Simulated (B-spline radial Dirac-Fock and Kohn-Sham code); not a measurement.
# Ionisation cross sections of B⁺ by electron impact

System: B⁺, [He] 2s2.

Calculated with a radial finite-basis atomic code, using the relativistic binary-encounter-Bethe (RBEB) model with Dirac-Fock orbital kinetic energies; direct ionisation only. For shells bound by less than 100 eV the term U + B of the denominator is divided by n when n is 3 or more, and by 2 for n = 1, 2 in singly charged ions. Excitation-autoionisation and multiple ionisation are left out; it is a semi-empirical estimate, least reliable for totals near the maximum.

Orbital inputs (open shells are filled statistically over j, and the NIST value is set on the highest orbital of the configuration average):

| subshell | N | B (eV) | source of B | U (eV) |
| --- | --- | --- | --- | --- |
| 1s | 2 | 222.8 | Dirac-Fock −ε | 298.4 |
| 2s | 2 | 25.15 | NIST ionisation energy | 31.71 |

Q: What cross sections does the model give, and where is the maximum?

A: On this grid the total peaks at 100 eV with 0.451 × 10⁻¹⁶ cm², about 4.0 times the lowest threshold.

```csv
T (eV),total (b),K shell (b),L shell (b)
30,9.51e+06,–,9.51e+06
40,2.51e+07,–,2.51e+07
50,3.46e+07,–,3.46e+07
70,4.29e+07,–,4.29e+07
100,4.51e+07,–,4.51e+07
150,4.19e+07,–,4.19e+07
200,3.77e+07,–,3.77e+07
300,3.10e+07,140000,3.08e+07
500,2.29e+07,360000,2.25e+07
1000,1.42e+07,468000,1.38e+07
2000,8.41e+06,407000,8.01e+06
3000,6.10e+06,340000,5.76e+06
5000,4.02e+06,254000,3.77e+06
10000,2.26e+06,159000,2.11e+06
15000,1.62e+06,118000,1.50e+06
20000,1.27e+06,95200,1.18e+06
30000,914000,70100,844000
50000,611000,48000,563000
100000,369000,29700,340000
200000,244000,20000,224000
300000,202000,16700,186000
1e+06,155000,13100,142000
```
